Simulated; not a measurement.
Fractional charge and spin in the 6p shell of protactinium: the spin-up occupation runs from 2 to 3 and the spin-down occupation from 2 to 3; the fullest corner is Pa2+, [Hg] 5f(up 1, down 1) 6d(up 0.5, down 0.5) 6p(up 3, down 3). Method: scalar-relativistic Kohn-Sham, PBE, spin-polarised, spherical densities, finite nucleus; Fermi nuclear charge, rms radius of each element as measured or else 0.836 A^(1/3) + 0.57 fm; computed with a radial shooting solver on a logarithmic mesh with Libxc functionals. Energy (eV) above the fullest corner. The planes named below are the two flat planes that join the four corners, with an edge along up + down = one added electron.

| down \ up | 2 | 2.5 | 3 |
|---|---|---|---|
| 2 | 92.149 | 64.842 | 40.311 |
| 2.5 | 64.842 | 40.501 | 18.854 |
| 3 | 40.311 | 18.854 | 0.000 |

Corners above the fullest one (they belong to Pa3+ and the next ion): (up 3, down 2) 40.311 eV, (up 2, down 3) 40.311 eV, (up 2, down 2) 92.149 eV. With half an added electron in each spin the energy lies 0.190 eV from the planes, and with half an added electron in spin up alone -1.388 eV. The planes are only a guide here: the flat-plane condition holds for ground states with one frontier orbital, while this shell lies below other occupied shells, so the corners above the fullest one are inner-hole states and not the ground states of those ions.

Cost: 6 timed runs behind this took 0.49 to 0.53 s of wall time each (median 0.49 s), on one thread (processor not recorded).
